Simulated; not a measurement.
`B[C@H]1C[Si@H]1Cl`. Charge 0, multiplicity 1.

```xyz
11

B     1.374   -0.325    0.791
C     0.344    0.656    0.311
C    -0.251    0.679   -1.119
Si   -1.179   -0.422   -0.013
Cl   -1.136   -2.445   -0.230
H     1.783   -1.188    0.065
H     1.748   -0.283    1.927
H     0.059    1.493    0.948
H     0.378    0.219   -1.876
H    -0.687    1.620   -1.436
H    -2.434   -0.004    0.632
```

Task: List the harmonic frequencies (cm⁻¹, unscaled) at PBE0-D4/def2-TZVP. (Estimate.)

Result: the program gave: 140, 149, 191, 340, 401, 501, 562, 641, 699, 733, 787, 823, 907, 935, 985, 1005, 1096, 1123, 1220, 1355, 1420, 2295, 2568, 2647, 3134, 3139, 3218.

Task: Is this a minimum?

Result: Yes, all 27 modes are real.

Task: Give the ideal-gas thermochemistry at 298.15 K and 1 bar (rigid rotor, harmonic oscillator; point group C1, symmetry number 1).

Result: Zero-point energy 197.5 kJ/mol; H(298) − E = 217.2 kJ/mol; entropy 334.6 J/(mol·K), of which translation 166.8, rotation 113.0, vibration 54.7; G(298) − E = 117.4 kJ/mol.

Task: And at 400, 500, 600, 800 and 1000 K?

Result: 
```tsv
T (K)	H − E (kJ/mol)	S (J/mol/K)	G − E (kJ/mol)
400	229.4	369.6	81.5
500	243.6	401.2	43.0
600	259.5	430.1	1.4
800	295.0	481.0	-89.9
1000	334.2	524.7	-190.5
```

Task: Rotational constants (cm⁻¹)?

Result: 0.1841, 0.07571, 0.06263.

Wall times of runs on this molecule (11 atoms): PBE0-D4/def2-TZVP relaxation, 42 s; PBE0-D4/def2-TZVP vibrational analysis, 80 s. They ran on 4 threads of Arm Neoverse V1 (where recorded). Some hosts were shared, so the times are rough. The program was a development build.
